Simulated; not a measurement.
Geometry optimisation, DFT PBEsol, scalar-relativistic, plane waves, PAW.

The input (input.yaml):

```yaml
crystal:
  lattice:
    - [7.67918, 0.0, 0.0]
    - [3.83959, 6.650365, 0.0]
    - [0.0, 0.0, 18.868765]
  atoms:
    - { symbol: H, position: [0.16666666, 0.16666666, 0.05299764] }
    - { symbol: H, position: [0.66666664, 0.16666666, 0.05299764] }
    - { symbol: H, position: [0.16666666, 0.66666663, 0.05299764] }
    - { symbol: H, position: [0.66666664, 0.66666663, 0.05299764] }
    - { symbol: Si, position: [0.16666666, 0.16666666, 0.1324941] }
    - { symbol: Si, position: [0.66666664, 0.16666666, 0.1324941] }
    - { symbol: Si, position: [0.16666666, 0.66666663, 0.1324941] }
    - { symbol: Si, position: [0.66666664, 0.66666663, 0.1324941] }
    - { symbol: Si, position: [-0.16666666, 0.33333332, 0.17403116] }
    - { symbol: Si, position: [0.33333332, 0.33333332, 0.17403116] }
    - { symbol: Si, position: [-0.16666666, 0.83333329, 0.17403116] }
    - { symbol: Si, position: [0.33333332, 0.83333329, 0.17403116] }
    - { symbol: Si, position: [-0.16666666, 0.33333332, 0.29864233] }
    - { symbol: Si, position: [0.33333332, 0.33333332, 0.29864233] }
    - { symbol: Si, position: [-0.16666666, 0.83333329, 0.29864233] }
    - { symbol: Si, position: [0.33333332, 0.83333329, 0.29864233] }
    - { symbol: Si, position: [0.0, 0.0, 0.34017939] }
    - { symbol: Si, position: [0.49999998, 0.0, 0.34017939] }
    - { symbol: Si, position: [0.0, 0.49999997, 0.34017939] }
    - { symbol: Si, position: [0.49999998, 0.49999997, 0.34017939] }
    - { symbol: H, position: [0.49999998, 0.0, 0.41702597] }
    - { symbol: H, position: [0.0, 0.49999997, 0.41702597] }
    - { symbol: H, position: [0.49999998, 0.49999997, 0.41702597] }
    - { symbol: W, position: [1.2372412, -0.0052151, 0.52938096], spin: 1.0 }
    - { symbol: F, position: [1.2372412, -0.0052151, 0.43239528] }
    - { symbol: F, position: [1.15800094, 0.26261725, 0.52938096] }
    - { symbol: F, position: [0.97372443, 0.0579192, 0.52938096] }
    - { symbol: F, position: [1.31648147, -0.27304745, 0.52938096] }
    - { symbol: F, position: [1.50075797, -0.0683494, 0.52938096] }
    - { symbol: F, position: [1.2372412, -0.0052151, 0.62636664] }
magnetization:
  spin_polarized: true
basis:
  ecutwfc: 420.0
kpoints:
  mp_grid: { grid: [2, 2, 1] }
hamiltonian:
  xc: pbesol
  pseudopotentials: { kind: paw, paw: { folder: soft_1 } }
scf:
  occupations: { method: gaussian, width: 0.02 }
  lower_state_search: "off"
relax:
  f_tol: 0.03
  max_steps: 60
  adjacent_minimum: "off"
  constraints: [{ sites: [0, 1, 2, 3, 4, 5, 6, 7] }]
```

Run as:

```bash
$ dft run input.yaml --threads 4 --pin off --max-ram 10240MiB --backend cpu --events-out ev --progress --plain --runs-dir out
```

Q: Where does it end, and by what steps?

A: The forces met the threshold. Limits of this set-up: slab without dipole correction, no dispersion correction for a molecule that may bind weakly, PAW files made for another functional, a typed lattice constant that wasn't relaxed here. After 19 steps the energy has fallen by 0.777 eV; F30 moved furthest, 2.30 Å.

| step | energy less start (eV) | largest force component (eV/Å) | accepted |
| --- | --- | --- | --- |
| 0 | 0.0000 | 1.740 | yes |
| 1 | -0.5130 | 0.439 | yes |
| 2 | -0.6154 | 0.146 | yes |
| 3 | -0.6584 | 0.115 | yes |
| 4 | -0.6828 | 0.069 | yes |
| 5 | -0.6959 | 0.114 | yes |
| 6 | -0.7044 | 0.182 | yes |
| 7 | -0.7104 | 0.174 | yes |
| 8 | -0.7171 | 0.180 | yes |
| 9 | -0.7233 | 0.177 | yes |
| 10 | -0.7297 | 0.166 | yes |
| 11 | -0.7373 | 0.131 | yes |
| 12 | -0.7454 | 0.096 | yes |
| 13 | -0.7532 | 0.099 | yes |
| 14 | -0.7606 | 0.102 | yes |
| 15 | -0.7670 | 0.098 | yes |
| 16 | -0.7723 | 0.087 | yes |
| 17 | -0.7753 | 0.103 | yes |
| 18 | -0.7765 | 0.045 | yes |
| 19 | -0.7768 | 0.006 | yes |

```xyz
30
Lattice="7.6792 0.0000 0.0000 3.8396 6.6504 0.0000 0.0000 0.0000 18.8688" Properties=species:S:1:pos:R:3
H 1.920 1.108 1.000
H 5.759 1.108 1.000
H 3.840 4.434 1.000
H 7.679 4.434 1.000
Si 1.920 1.108 2.500
Si 5.759 1.108 2.500
Si 3.840 4.434 2.500
Si 7.679 4.434 2.500
Si -0.001 2.219 3.243
Si 3.840 2.217 3.257
Si 1.919 5.542 3.256
Si 5.761 5.541 3.255
Si 0.001 2.243 5.584
Si 3.838 2.216 5.600
Si 1.899 5.521 5.607
Si 5.794 5.522 5.606
Si 0.009 -0.001 6.145
Si 3.847 0.011 6.382
Si 1.924 3.312 6.378
Si 5.753 3.311 6.376
H 3.850 0.000 7.885
H 1.891 3.307 7.877
H 5.779 3.308 7.879
W 8.016 -0.276 10.061
F 8.350 0.842 8.573
F 8.658 1.007 11.238
F 6.319 0.438 10.155
F 7.392 -1.503 8.786
F 9.708 -0.985 9.850
F 7.674 -1.410 11.484
```

Whether the end is a true minimum wasn't checked by a vibrational analysis.

Run time: 3 min on 4 threads of Arm Neoverse V2, on a shared host, peak memory 2.3 GiB.
